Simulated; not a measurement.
Program: an electronic-structure code.

The input (input.yaml):

```yaml
crystal:
  periodic: [false, false, false]
  atoms:
    - { symbol: B, position_ang: [0.016863, -0.282475, 0.249038] }
    - { symbol: Cl, position_ang: [-0.11831, 1.075436, 1.517127] }
    - { symbol: H, position_ang: [1.164037, -0.550661, -0.026199] }
    - { symbol: Cl, position_ang: [-1.035549, -0.018189, -1.256749] }
    - { symbol: "N", position_ang: [-0.629474, -1.595404, 1.002079] }
    - { symbol: H, position_ang: [-0.81866, -2.306243, 0.279491] }
    - { symbol: Si, position_ang: [0.486685, -2.275464, 2.320485] }
    - { symbol: H, position_ang: [1.067069, -3.511454, 1.714728] }
    - { symbol: H, position_ang: [1.517406, -1.263125, 2.65221] }
    - { symbol: H, position_ang: [-0.384708, -2.611928, 3.486611] }
    - { symbol: H, position_ang: [-1.548158, -1.311091, 1.375779] }
magnetization:
  spin_polarized: true
  initial_magnetization: 1
basis:
  gaussian: { orbitals: "6-31G*" }
hamiltonian:
  xc: revpbe
  dispersion: d4
neb:
  order_check: false
  images: 9
  f_tol: 0.05
  max_iterations: 8
  final_atoms:
    - { symbol: B, position_ang: [0.27354216, -0.84709444, -0.24173232] }
    - { symbol: Cl, position_ang: [-1.65397602, 0.86599121, 2.56340464] }
    - { symbol: H, position_ang: [1.38567912, -0.41164813, -0.12614301] }
    - { symbol: Cl, position_ang: [-0.66053485, -0.44851035, -1.70144276] }
    - { symbol: "N", position_ang: [-0.31485903, -1.6445375, 0.77975617] }
    - { symbol: H, position_ang: [-1.24161029, -2.03291076, 0.57111494] }
    - { symbol: Si, position_ang: [0.58158134, -2.37890453, 2.14796676] }
    - { symbol: H, position_ang: [0.96881654, -3.78925222, 1.82022312] }
    - { symbol: H, position_ang: [1.79368462, -1.53697013, 2.36206642] }
    - { symbol: H, position_ang: [-0.30739204, -2.37967573, 3.35015257] }
    - { symbol: H, position_ang: [-1.10773055, -0.04708542, 1.78923346] }
  initial_path:
    images:
      - { positions_ang: [[0.016863, -0.282475, 0.249038], [-0.11831, 1.075436, 1.517127], [1.164037, -0.550661, -0.026199], [-1.035549, -0.018189, -1.256749], [-0.629474, -1.595404, 1.002079], [-0.81866, -2.306243, 0.279491], [0.486685, -2.275464, 2.320485], [1.067069, -3.511454, 1.714728], [1.517406, -1.263125, 2.65221], [-0.384708, -2.611928, 3.486611], [-1.548158, -1.311091, 1.375779]] }
      - { positions_ang: [[-0.00072886, -0.22509592, 0.20032281], [-0.13111495, 0.85815571, 1.65622302], [1.12782497, -0.41845779, -0.12824813], [-1.15346313, -0.04419504, -1.20642451], [-0.53631132, -1.62714145, 0.91618178], [-0.74927902, -2.34751673, 0.20345975], [0.44415649, -2.2566901, 2.31372047], [0.94463795, -3.53438382, 1.85131304], [1.51692969, -1.31184636, 2.65288821], [-0.46699086, -2.44064221, 3.42605319], [-1.27845995, -1.3027843, 1.42911037]] }
      - { positions_ang: [[-0.01832072, -0.16771685, 0.15160761], [-0.14391989, 0.64087541, 1.79531904], [1.09161294, -0.28625457, -0.23029726], [-1.27137726, -0.07020107, -1.15610002], [-0.44314864, -1.65887889, 0.83028456], [-0.67989803, -2.38879047, 0.1274285], [0.40162797, -2.23791619, 2.30695594], [0.8222069, -3.55731364, 1.98789807], [1.51645337, -1.36056772, 2.65356642], [-0.54927373, -2.26935641, 3.36549539], [-1.00876191, -1.2944776, 1.48244175]] }
      - { positions_ang: [[-0.03591259, -0.11033777, 0.10289242], [-0.15672484, 0.42359512, 1.93441505], [1.05540091, -0.15405136, -0.33234639], [-1.38929139, -0.09620711, -1.10577553], [-0.34998596, -1.69061634, 0.74438735], [-0.61051705, -2.4300642, 0.05139725], [0.35909946, -2.21914229, 2.30019141], [0.69977585, -3.58024346, 2.12448311], [1.51597706, -1.40928908, 2.65424463], [-0.63155659, -2.09807062, 3.30493758], [-0.73906386, -1.28617089, 1.53577312]] }
      - { positions_ang: [[-0.05350445, -0.0529587, 0.05417723], [-0.16952978, 0.20631482, 2.07351107], [1.01918888, -0.02184814, -0.43439552], [-1.50720552, -0.12221314, -1.05545104], [-0.25682329, -1.72235379, 0.65849013], [-0.54113607, -2.47133794, -0.024634], [0.31657095, -2.20036839, 2.29342688], [0.5773448, -3.60317328, 2.26106814], [1.51550075, -1.45801044, 2.65492284], [-0.71383946, -1.92678482, 3.24437977], [-0.46936581, -1.27786419, 1.58910449]] }
      - { positions_ang: [[-0.07109631, 0.00442038, 0.00546204], [-0.18233473, -0.01096547, 2.21260709], [0.98297685, 0.11035507, -0.53644466], [-1.62511965, -0.14821918, -1.00512654], [-0.16366061, -1.75409123, 0.57259291], [-0.47175509, -2.51261167, -0.10066525], [0.27404243, -2.18159448, 2.28666235], [0.45491375, -3.6261031, 2.39765318], [1.51502444, -1.50673179, 2.65560105], [-0.79612232, -1.75549903, 3.18382197], [-0.19966777, -1.26955749, 1.64243586]] }
      - { positions_ang: [[-0.00216862, -0.16588259, -0.04397683], [-0.47666299, 0.16442587, 2.2827666], [1.0635173, 0.00595443, -0.45438433], [-1.43220269, -0.20827741, -1.14438979], [-0.19390029, -1.73218049, 0.61402556], [-0.62572613, -2.41667149, 0.03369079], [0.33555021, -2.22105649, 2.25892324], [0.55769431, -3.65873292, 2.28216717], [1.57075647, -1.51277946, 2.59689412], [-0.69837626, -1.88033437, 3.21708809], [-0.38128032, -1.02506307, 1.67179538]] }
      - { positions_ang: [[0.06675908, -0.33618555, -0.09341571], [-0.77099125, 0.3398172, 2.35292611], [1.14405776, -0.09844621, -0.372324], [-1.23928573, -0.26833565, -1.28365303], [-0.22413998, -1.71026974, 0.65545822], [-0.77969717, -2.32073131, 0.16804682], [0.39705799, -2.2605185, 2.23118412], [0.66047487, -3.69136275, 2.16668116], [1.62648851, -1.51882713, 2.5381872], [-0.60063021, -2.00516971, 3.25035421], [-0.56289288, -0.78056866, 1.7011549]] }
      - { positions_ang: [[0.13568677, -0.50648851, -0.14285458], [-1.0653195, 0.51520854, 2.42308562], [1.22459821, -0.20284685, -0.29026367], [-1.04636877, -0.32839388, -1.42291627], [-0.25437966, -1.68835899, 0.69689087], [-0.93366821, -2.22479112, 0.30240286], [0.45856578, -2.29998051, 2.203445], [0.76325543, -3.72399257, 2.05119515], [1.68222055, -1.5248748, 2.47948027], [-0.50288415, -2.13000505, 3.28362033], [-0.74450544, -0.53607424, 1.73051442]] }
      - { positions_ang: [[0.20461447, -0.67679147, -0.19229345], [-1.35964776, 0.69059987, 2.49324513], [1.30513867, -0.30724749, -0.20820334], [-0.85345181, -0.38845212, -1.56217951], [-0.28461934, -1.66644825, 0.73832352], [-1.08763925, -2.12885094, 0.4367589], [0.52007356, -2.33944252, 2.17570588], [0.86603598, -3.75662239, 1.93570914], [1.73795258, -1.53092247, 2.42077334], [-0.40513809, -2.25484039, 3.31688645], [-0.92611799, -0.29157983, 1.75987394]] }
      - { positions_ang: [[0.27354216, -0.84709444, -0.24173232], [-1.65397602, 0.86599121, 2.56340464], [1.38567912, -0.41164813, -0.12614301], [-0.66053485, -0.44851035, -1.70144276], [-0.31485903, -1.6445375, 0.77975617], [-1.24161029, -2.03291076, 0.57111494], [0.58158134, -2.37890453, 2.14796676], [0.96881654, -3.78925222, 1.82022312], [1.79368462, -1.53697013, 2.36206642], [-0.30739204, -2.37967573, 3.35015257], [-1.10773055, -0.04708542, 1.78923346]] }
```

Command:

```bash
$ dft run input.yaml --threads 2 --pin off --max-ram 3072MiB --backend cpu --events-out ev --progress --plain --runs-dir out
```

What happens when this is run?

The input was rejected before any iteration.

```
Error: a molecule whose nuclei and cores have a total charge of 66 cannot have a net charge of 0 together with 1 unpaired electrons
```

Time and hardware: the revPBE-D4/6-31G* path search behind this (11 atoms in its input) lasted 0.03 s of wall time on 2 threads of Arm Neoverse V1. The host was shared, so the time is rough. The program was a development build.
